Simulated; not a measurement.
Reactions of C8H10O, SMILES `Cc1cc(C)cc(O)c1`.

Calculated with an electronic-structure code (gas phase, PBE0-D4/def2-TZVP geometries, no zero-point term in ΔE). CBS: MP2 limit from def2 TZ/QZ plus the TZ coupled-cluster correction, frozen cores. This one scheme is used for every species, atoms too. For atomizations the MP2-based limit and the directly extrapolated one differ by several kJ/mol either way, and by 10 to 25 for some Ge, Se and Sn compounds, so smaller differences from it don't rank the levels. Functionals use def2-TZVPP. B3LYP here is the variant with VWN-RPA as its local correlation; programs differ in this. No spin–orbit coupling; open shells (•) take unrestricted orbitals. Spin–orbit coupling would lower the free atoms: a little for C, O. Bonds to Ge, Se are less sure, by a few kJ/mol each and by 10 to 20 or more in all where they break to atoms, as the def2 sets lack core-valence functions. Scalar relativity is left out up to krypton. Each species was taken in one conformer, which may not be the lowest. Close contacts that the SMILES don't draw, and that count in the energies: O···B 1.66 Å in `BC(O)O`; O···B 1.65 Å in `BC(O)OC`.

```
                                                                              reaction  B3LYP-D4 (eV)  B2PLYP (eV)  CCSD(T)/CBS(def2) (eV)
                                `Cc1cc(C)cc(O)c1` → `[CH2]` (triplet) + `Cc1cccc(O)c1`           4.54         4.50                    4.61
`Cc1cc(C)cc(O)c1` + `[CH3][GeH]([OH])[SeH]` → `C[O][GeH]([CH3])[SeH]` + `Cc1cccc(O)c1`           0.63         0.67                    0.70
                                                   `Cc1cc(C)cc(O)c1` → `Cc1ccc(O)cc1C`           0.02         0.03                    0.01
                                         `Cc1cc(C)cc(O)c1` + H₂ → `Cc1cccc(C)c1` + H₂O          -0.76        -0.82                   -0.87
                 `Cc1cc(C)cc(O)c1` + `C=C(O)[SiH3]` → `C=C([SiH3])OC` + `Cc1cccc(O)c1`           0.38         0.38                    0.43
                           `Cc1cc(C)cc(O)c1` + `NC=[Se]` → `CNC=[Se]` + `Cc1cccc(O)c1`           0.24         0.23                    0.23
                                                 `Cc1cc(C)cc(O)c1` → 8 C• + 10 H• + O•          89.72        88.87                   89.35
                                         `Cc1cc(C)cc(O)c1` + H₂ → `Cc1cccc(O)c1` + CH₄          -0.63        -0.67                   -0.60
                                     `Cc1cc(C)cc(O)c1` + CH₄ → `Cc1cc(C)cc(C)c1` + H₂O          -0.12        -0.14                   -0.27
                             `Cc1cc(C)cc(O)c1` + `BC(O)O` → `BC(O)OC` + `Cc1cccc(O)c1`           0.45         0.45                    0.50
```

Largest T1 diagnostic: 0.017, for `NC=[Se]`.

Wall-clock times of runs on species here (2 to 21 atoms): PBE0-D4/def2-TZVPP single point (17 runs), 0.05 to 15 s each on 2 to 4 threads, plus one NVIDIA H100 GPU for 6 of the runs; B3LYP-D4/def2-TZVPP single point (17 runs), 0.1 to 13 s each on 2 to 4 threads, plus one NVIDIA H100 GPU for 6 of the runs; PBE0-D4/def2-TZVP relaxation (17 runs), 0.15 to 97 s each on 2 to 4 threads, plus one NVIDIA H100 GPU for 6 of the runs; CCSD(T)/def2-TZVPP single point (17 runs), 0.1 s to 4.4 min each on 2 to 4 threads, plus one NVIDIA H100 GPU for 6 of the runs; PBE0-D4/def2-TZVP vibrational analysis (9 runs), 0.15 s to 3.3 min each on 2 to 4 threads, plus one NVIDIA H100 GPU for one of the runs. They ran on various AMD EPYC, Arm Neoverse and Intel Xeon processors (where recorded). Some hosts and some GPUs were shared, so the times are rough. The program was a development build.
